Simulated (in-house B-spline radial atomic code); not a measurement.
A radial electron density 4πr²n(r) was computed for an atom or ion in its tabulated ground configuration with a B-spline radial code for spherical atoms; method: Dirac-Kohn-Sham LDA PW92, spherical fractional occupations. Columns: r (bohr), 4πr²n(r) (electrons per bohr), bar.

```
0.000456    3.893 #
0.000562    5.373 ##
0.000693    7.384 ##
0.000854    10.08 ###
 0.00105    13.61 ####
  0.0013    18.42 #####
  0.0016    24.48 #######
 0.00197    32.18 #########
 0.00243    41.78 ############
 0.00299    53.15 ###############
 0.00368    66.22 ###################
 0.00454    80.56 #######################
  0.0056    94.92 ###########################
  0.0069    107.6 ###############################
  0.0085    116.7 ##################################
  0.0105    120.5 ###################################
  0.0129    118.5 ##################################
  0.0159    112.5 #################################
  0.0196    107.1 ###############################
  0.0241    108.2 ###############################
  0.0298    119.7 ###################################
  0.0367      138 ########################################
  0.0452    152.2 ############################################
  0.0557      151 ############################################
  0.0686    135.2 #######################################
  0.0845    122.3 ###################################
   0.104    128.5 #####################################
   0.128    143.5 #########################################
   0.158    137.5 ########################################
   0.195    105.4 ##############################
    0.24    82.89 ########################
   0.296    89.56 ##########################
   0.365    96.83 ############################
    0.45    77.67 ######################
   0.554    47.88 ##############
   0.683    30.78 #########
   0.841    25.62 #######
    1.04     20.8 ######
    1.28    13.57 ####
    1.57    6.971 ##
    1.94    2.665 #
    2.39   0.7462 
    2.95   0.1353 
    3.63  0.01479 
    4.47 0.0008276
```

Problem. Which atom or ion is it?
A. At5+
B. Pb4+
C. Bi4+
D. Hg4+

Solution. B. The area under the curve, ∫4πr²n dr = ∫r·4πr²n d(ln r) on this logarithmic grid, is 78 electrons, which only this option has. The configuration is [Xe] 4f14 5d10.

The run behind this took 2.4 s of wall time on one thread (processor not recorded).
